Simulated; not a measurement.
Saddle point of C2H9NSi, singlet (C₂H₉NSi (CN[SiH2]C) → CH₄Si ([CH2][SiH2]) + CH₅N ([CH3][NH2]) (still joined by a long Si–N bond); bonds formed: N2–H5; bonds broken: C4–H5; bonds weakened to dative contacts: Si1–N2), PBE0-D4/def2-TZVP structure:

Si1  (-1.248, 0.249, 0.163)
N2  (0.619, 0.540, 0.180)
C3  (1.507, -0.367, 0.901)
C4  (-1.162, -0.246, -1.547)
H5  (0.339, 0.190, -0.939)
H6  (-1.437, -0.747, 1.254)
H7  (-1.789, 1.571, 0.587)
H8  (0.917, 1.508, 0.252)
H9  (1.216, -1.394, 0.668)
H10  (2.544, -0.227, 0.590)
H11  (1.437, -0.231, 1.982)
H12  (-1.564, 0.437, -2.294)
H13  (-1.378, -1.283, -1.798)
(Å)

Energies are electronic, without zero-point energy. Barriers and step energies count from the start structure reached by relaxing down the imaginary mode; all methods use the PBE0-D4 structures, on which another method's saddle can fall below an end. Basis: def2-TZVPP, with def2-QZVPP for the basis limit; cores frozen in the correlated methods. B3LYP uses VWN-RPA correlation. Extrapolation: Hartree–Fock as exp(−7.88 √X), correlation as X^−2.97.

| method | barrier (eV) | step energy (eV) |
| --- | --- | --- |
| SPW92 | 2.232 | 2.023 |
| PBE-D4 | 2.403 | 2.058 |
| BLYP-D4 | 2.526 | 2.085 |
| r2SCAN-D4 | 2.589 | 2.189 |
| B97M-V | ? | 2.193 |
| PBE0-D4 | 2.617 | 2.199 |
| B3LYP-D4 | 2.694 | 2.204 |
| r2SCAN0-D4 | 2.725 | 2.269 |
| BHLYP-D4 | ? | 2.350 |
| CAM-B3LYP-D4 | 2.789 | 2.285 |
| wB97X-V | 2.810 | 2.298 |
| wB97M-V | 2.726 | 2.210 |
| B2PLYP | 2.732 | 2.227 |
| PBE-QIDH | 2.749 | 2.277 |
| RPA on PBE | 2.716 | 2.199 |
| HF | ? | 2.520 |
| MP2 | 2.692 | 2.222 |
| CCSD | 2.859 | 2.274 |
| CCSD(T) | 2.739 | 2.208 |

**Question.** Fill in the withheld barriers. (An estimate is asked for; the value comes from the calculation.)

**Answer.** Computed: B97M-V 2.709; HF 3.353; BHLYP-D4 2.942 eV. Each is the energy of the saddle less that of the start structure, by the same method.

For comparison, the barrier by CCSD(T) at an estimated basis limit (MP2 extrapolated from triple and quadruple zeta, plus CCSD(T) − MP2 in triple zeta) is 2.737 eV.

T1 diagnostic: at most 0.013.

Labels in which every atom is bracketed show which atoms are joined, not bond orders.

For scale, one of the runs: CCSD(T)/def2-TZVPP, 261 basis functions, launched by `dft run in.yaml --threads 4 --pin off --events-out ev --progress --plain --max-ram 9574MiB`. The run took 2.1 min on 4 CPU threads of an Arm Neoverse V2 (shared host), with 6.2 GiB of host memory at its peak.
